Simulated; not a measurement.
The numbers below are computed, except where a source is named.
All-electron atom: Rf IV in [Xe] 4f14 5d10 5f14 6s1 6p6 7s1 6f1 (not the ground configuration).

Level of theory: Dirac Kohn-Sham, exchange-only LDA, spin-unpolarised, spherical densities, point nucleus; open shells fill j = l - 1/2 first (a radial shooting solver on a logarithmic mesh with Libxc functionals).

Energy parts (Ry):
total: -77487.2322
kinetic: 103959.4640
electron-nucleus: -208309.7673
Hartree: 28013.3022
exchange: -1150.2312

Orbitals (lengths in bohr, moments of r in powers of bohr; <r^-3> diverges for s and p1/2):
| orbital | occ. | eigenvalue (Ry) | <r^-3> |
|---|---|---|---|
| 1s1/2 | 2 | -11591.30 | - |
| 2s1/2 | 2 | -2276.245 | - |
| 2p1/2 | 2 | -2201.726 | - |
| 2p3/2 | 4 | -1672.328 | 55660 |
| 3s1/2 | 2 | -597.9871 | - |
| 3p1/2 | 2 | -564.4839 | - |
| 3p3/2 | 4 | -438.6279 | 14590 |
| 3d3/2 | 4 | -388.9365 | 2630 |
| 3d5/2 | 6 | -365.6167 | 1863 |
| 4s1/2 | 2 | -164.8210 | - |
| 4p1/2 | 2 | -149.2897 | - |
| 4p3/2 | 4 | -114.5107 | 4113 |
| 4d3/2 | 4 | -90.93228 | 715.0 |
| 4d5/2 | 6 | -84.93478 | 490.1 |
| 4f5/2 | 6 | -53.83897 | 129.5 |
| 4f7/2 | 8 | -52.13462 | 119.0 |
| 5s1/2 | 2 | -41.14758 | - |
| 5p1/2 | 2 | -34.60609 | - |
| 5p3/2 | 4 | -25.22829 | 1100 |
| 5d3/2 | 4 | -15.90200 | 166.6 |
| 5d5/2 | 6 | -14.53750 | 111.6 |
| 5f5/2 | 6 | -4.06354 | 18.00 |
| 5f7/2 | 8 | -3.83748 | 16.07 |
| 6s1/2 | 1 | -8.32892 | - |
| 6p1/2 | 2 | -6.26411 | - |
| 6p3/2 | 4 | -4.63941 | 180.0 |
| 6f5/2 | 1 | -0.84845 | 0.5473 |
| 6f7/2 | 0 | -0.84156 | 0.5216 |
| 7s1/2 | 1 | -2.28382 | - |

The highest occupied level is 6f5/2 at -11.544 eV. Summed over all electrons, <r^2> = 66.73 bohr^2, which gives a Langevin (diamagnetic) susceptibility term of -52.9 x 10^-6 cm^3/mol. The density falls to 0.001 e/bohr^3 at r = 4.59 bohr.

Run time: the calculation behind this needed 0.31 s on one thread (processor not recorded).
